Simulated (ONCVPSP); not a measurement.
## Building the ONCV potential for Cr (revPBE, scalar-relativistic).

* Element: Cr
* Generator: ONCVPSP 4.0.1
* Type: optimised norm-conserving Vanderbilt (ONCV)
* Functional: revPBE
* Relativity: scalar-relativistic
* Frozen core: [Ne]
* Valence charge: 14
* Reference configuration: 3s2 3p6 3d6
* Partial waves: 3s: rc 1.05 bohr, ncon 4, nbas 8, qcut 10.6 1/bohr, 1 projector; 3p: rc 1.20 bohr, ncon 4, nbas 9, qcut 13.6 1/bohr, 2 projectors, debl 3.4 Ha; 3d: rc 2.15 bohr, ncon 4, nbas 8, qcut 6.7 1/bohr, 2 projectors, debl 0.6 Ha
* Local potential: polynomial inside 0.70 bohr (lpopt 4, dvloc0 -1 Ha)
* Core correction: polynomial model core, fcfact 0.5

All-electron outer shells of the reference configuration (revPBE, scalar-relativistic, ld1.x):

| shell | level (eV) | outermost node (bohr) | outermost maximum (bohr) |
| --- | --- | --- | --- |
| 3s | -71.81 | 0.36 | 0.78 |
| 3p | -43.30 | 0.33 | 0.80 |
| 3d | -1.27 | – | 0.86 |

(1) Does the generator finish with these settings?

Results:

(1) No. ONCVPSP 4.0.1 stopped with "sratom123: lschfb convergence ERROR n,l,iter= 3 2 4": the all-electron bound-state solver failed for one shell.

The ONCVPSP run behind this lasted 0.03 s of wall time on one thread (processor not recorded).
